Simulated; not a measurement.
Reactions of CH$_{6}$GeS (`[CH3][GeH2][SH]`).

Program: an electronic-structure code. Geometries: PBE0-D4/def2-TZVP. ΔE: electronic, gas phase. CBS: MP2 limit from def2 TZ/QZ plus the TZ coupled-cluster correction, frozen cores. This one scheme is used for every species, atoms too. DFT in def2-TZVPP. Open shells (•) are unrestricted, without spin–orbit coupling. Spin–orbit coupling would lower the free atoms: a little for C, S; clearly for Ge. Bonds to Ge are less sure, by a few kJ/mol each and by 10 to 20 or more in all where they break to atoms, as the def2 sets lack core-valence functions. Scalar relativity is left out up to krypton. Each species was taken in one conformer, which may not be the lowest.

| reaction | PBE0-D4 (eV) | r2SCAN-D4 (eV) | PBE-D4 (eV) |
| --- | --- | --- | --- |
| `[CH3][GeH2][SH]` + `BO` → `B[O][GeH2][CH3]` + H₂S | 0.28 | 0.21 | 0.27 |
| `[CH3][GeH2][SH]` + H₂O → `[OH][GeH2][SH]` + CH₄ | -0.46 | -0.55 | -0.49 |
| `[CH3][GeH2][SH]` → `[CH3]`• + `[SH][GeH2]`• | 3.45 | 3.26 | 3.43 |
| `[CH3][GeH2][SH]` + H–F → `[F][GeH2][SH]` + CH₄ | -0.77 | -0.89 | -0.81 |
| `[CH3][GeH2][SH]` → `[CH3][GeH2]`• + `[SH]`• | 3.59 | 3.52 | 3.62 |
| `[CH3][GeH2][SH]` + `O=CO` → `[CH3][GeH2][O]C=O` + H₂S | 0.14 | 0.07 | 0.13 |
| `[CH3][GeH2][SH]` + CH₃OH → `C[O][GeH2][SH]` + CH₄ | -0.49 | -0.58 | -0.52 |
| `[CH3][GeH2][SH]` → `[CH3][GeH]` + H₂S | 2.30 | 2.35 | 2.17 |
| `[CH3][GeH2][SH]` + CH₃OH → `C[O][GeH2][CH3]` + H₂S | 0.27 | 0.19 | 0.25 |
| `[CH3][GeH2][SH]` → C• + Ge• + 6 H• + S• | 29.32 | 29.52 | 29.52 |

(1) Give the CCSD(T)/CBS values in the same order. (Estimate.)

Largest T1 diagnostic: 0.016, for `O=CO`.

Results:

(1) Computed: 0.18, -0.45, 3.65, -0.74, 3.69, 0.03, -0.51, 2.20, 0.18, 29.55 eV.

Wall-clock times of runs on species here (2 to 12 atoms): PBE-D4/def2-TZVPP single point (19 runs), 0.2 to 3.8 s each; PBE0-D4/def2-TZVP vibrational analysis (17 runs), 0.8 s to 3.5 min each. They ran on 2 to 4 threads of various AMD EPYC, Arm Neoverse and Intel Xeon processors (where recorded). Some hosts were shared, so the times are rough. The program was a development build.
